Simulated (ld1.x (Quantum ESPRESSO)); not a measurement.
Results of a calculation; reference values are marked as such.
Hardness and transferability of assorted potentials

Generated with ld1.x 7.5 (TM, RRKJ, ultrasoft, PAW), atompaw 4.2 or ONCVPSP 4.0.1. The cutoff is in Ry: for ld1.x and atompaw files where the sum of valence levels is converged to 10 mRy in a Bessel basis, for ONCV files where the hardest occupied wave has 1 mHa per electron of residual kinetic energy. The error is the largest all-electron minus pseudo excitation energy over each file’s own four to seven test configurations (ionisations up to +4, promotions, holes and added fractions of an electron), all of which were solved. The labels leave out finer settings (local radius, basis sizes, second energies), which also bear on the numbers. Spin-polarised tests are not counted. The rows are a selection from randomly drawn settings: files with unsolved tests, undetermined cutoffs or missed reference levels are left out.

A true bound ghost makes a file unfit for plane-wave use even where its test errors are small: the radial tests pick states by their node count and pass the ghost by.

```csv
element,potential,cutoff (Ry),largest error (meV),bound ghosts
B,"RRKJ, PBE, scalar-relativistic, rc 1.10/2.65 (sp), local p, core correction yes, reference 2s2 2p1",30,+153,none
Al,"RRKJ, LDA (PZ), non-relativistic, rc 1.90/2.90 (sp), local smoothed, core correction no, reference 3s2 3p1",30,+101,none
Ge,"PAW, PBE, scalar-relativistic, rc 1.75/2.10 (sp), local smoothed, core correction yes, reference 4s2 4p1",10,-249,none
Pd,"TM, PBEsol, scalar-relativistic, rc 2.35/2.65/1.50 (spd), local s, core correction yes, reference 4d8 5s0 5p0",70,-1134,none
Ag,"TM semilocal, PBE, scalar-relativistic, rc 1.90/2.95/2.05 (spd), local p, core correction yes, reference 4d10 5s0 5p0",50,-1068,none
Dy,"PAW, LDA (PZ), scalar-relativistic, rc 1.80/2.05/1.85/1.92 (spdf), local smoothed, core correction yes, reference 4f9 5s2 5p6 5d0 6s0 6p0",35,+66,none
Pt,"TM semilocal, LDA (PZ), scalar-relativistic, rc 1.85/2.85/2.10 (spd), local s, core correction yes, reference 5d9 6s0.75 6p0.25",40,-543,none
Bi,"TM semilocal, Wu–Cohen, scalar-relativistic, rc 1.45/2.70/1.65 (spd), local s, core correction yes, reference 5d10 6s2 6p3",70,-36,none
```

(1) Fill in the row for At: TM, PBE, fully relativistic, rc 1.50/2.25/1.85 (spd), local d, core correction yes, reference 6s2 6p3.5.

## Answers

(1) cutoff 60 Ry, largest error -169 meV, bound ghosts: s.

Run times: 9 timed runs behind this took 0.63 to 2.8 s of wall time each (median 1.3 s), on one thread (processor not recorded).
